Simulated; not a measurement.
Results of a calculation; reference values are marked as such.
Question: The table gives one normalised radial function P(r) = r R(r) of Fr56+ in [Ar] 3d10 4s2 4p1 (r in bohr). Code: a radial shooting solver on a logarithmic mesh with Libxc functionals. Model: scalar-relativistic Kohn-Sham, SCAN, spin-polarised, spherical densities, finite nucleus; open shells are filled with parallel spins first (spin-orbit coupling, left out, can overturn this in heavy ions); meta-GGA in the generalised Kohn-Sham scheme; Fermi nuclear charge, rms radius 5.6951 fm.

| r | P |
|---|---|
| 0.0005785 | 0.0000 |
| 0.0007354 | 0.0000 |
| 0.0009274 | 0.0001 |
| 0.001179 | 0.0001 |
| 0.001499 | 0.0002 |
| 0.00189 | 0.0005 |
| 0.002403 | 0.0008 |
| 0.003055 | 0.0016 |
| 0.003852 | 0.0030 |
| 0.004897 | 0.0056 |
| 0.006225 | 0.0105 |
| 0.007851 | 0.0193 |
| 0.009981 | 0.0358 |
| 0.01259 | 0.0643 |
| 0.016 | 0.1160 |
| 0.02034 | 0.2048 |
| 0.02565 | 0.3453 |
| 0.03261 | 0.5720 |
| 0.04146 | 0.9040 |
| 0.05228 | 1.3319 |
| 0.06646 | 1.8535 |
| 0.08449 | 2.3589 |
| 0.1066 | 2.6810 |
| 0.1355 | 2.6769 |
| 0.1722 | 2.2564 |
| 0.2172 | 1.5660 |
| 0.2761 | 0.8292 |
| 0.3509 | 0.3149 |
| 0.4426 | 0.0837 |
| 0.5626 | 0.0125 |
| 0.7153 | 0.0009 |
| 0.902 | 0.0000 |

Which n and l does it have? It may be an empty orbital.

Answer: n = 3, l = 2: the number of nodes gives n - l - 1 = 0, the rise at small r (about r^(l+1), flatter next to the nucleus through relativity) gives l, and the extent must fit the shell. The curve is that of 3d up; the table hardly tells the two spins apart. 3d up: eigenvalue -6080.7 eV, 0 radial nodes, <r> = 0.144 bohr, 90 % of the charge inside 0.222 bohr.

The calculation behind this took 0.59 s (wall time) on one thread (processor not recorded).
